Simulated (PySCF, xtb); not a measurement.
C₄H₈BN, SMILES CC1=CCB1N.

GFN2-xTB (xtb) at its own geometry gives an orbital gap of 4.12 eV and a dipole moment of 2.17 D.

The structure is a stationary point at B3LYP-D3(BJ)/def2-SVP. The structure was generated by enumeration, and PubChem lists no compound with its InChIKey, so it may never have been made. One conformer was computed; it need not be the lowest.

Question: What does M06-2X/def2-TZVP in PySCF give? (The exact figures need the calculation; the answer reports its results.)

Answer: gap 8.82 eV (levels -8.01 and 0.81 eV), dipole 1.51 D.
